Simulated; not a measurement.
Task: All-electron atom: the fermium ion Fm2+ in [Rn] 5f12. Method: scalar-relativistic Kohn-Sham, exchange-only LDA, spin-polarised, spherical densities, finite nucleus; open shells are filled with parallel spins first (spin-orbit coupling, left out, can overturn this in heavy ions); Fermi nuclear charge, rms radius 5.89 fm (estimated from 0.836 A^(1/3) + 0.57 fm); computed with a radial shooting solver on a logarithmic mesh with Libxc functionals. Some entries of the table are withheld. Estimate them.

orbital,occ.,eigenvalue (eV),<r> (bohr),<1/r> (bohr^-1)
1s down,1,-142468.4,0.01201,143.6
1s up,1,-142468.4,0.01201,143.6
2s up,1,-27541.57,0.05035,33.92
2s down,1,-27541.56,0.05035,33.92
2p up,3,-22153.62,0.04812,26.91
2p down,3,-22153.60,0.04812,26.91
3s up,1,-7142.713,0.1302,12.39
3s down,1,-7142.431,0.1302,12.39
3p up,3,-5675.169,0.1364,10.45
3p down,3,-5674.872,0.1364,10.45
3d up,5,-4559.412,0.1247,9.592
3d down,5,-4559.168,0.1247,9.592
4s up,1,-1912.225,0.2796,5.434
4s down,1,-1912.014,0.2796,5.434
4p up,3,-1434.429,0.3050,4.663
4p down,3,-1434.232,0.3050,4.663
4d up,5,-1009.728,0.3151,4.206
4d down,5,-1009.509,0.3151,4.207
4f up,7,-579.8768,0.3048,3.868
4f down,7,-579.5754,0.3047,3.869
5s up,1,-449.4740,0.5667,2.520
5s down,1,-448.5571,0.5663,2.522
5p up,3,-295.7321,0.6433,2.138
5p down,3,-294.6014,0.6429,2.140
5d up,5,-150.2647,0.7437,1.794
5d down,5,-148.9811,0.7433,1.796
6s up,1,(1),(2),1.062
6s down,1,(3),(4),1.059
6p up,3,-38.8520,1.596,(5)
6p down,3,-38.0398,1.606,(6)
5f up,7,-18.9397,1.108,1.215
5f down,5,-17.7221,1.121,1.207

Result: 
(1) 6s up eigenvalue (eV): -73.9409
(2) 6s up <r> (bohr): 1.251
(3) 6s down eigenvalue (eV): -72.8044
(4) 6s down <r> (bohr): 1.255
(5) 6p up <1/r> (bohr^-1): 0.8093
(6) 6p down <1/r> (bohr^-1): 0.8035

The calculation behind this took 0.44 s (wall time) on one thread (processor not recorded).
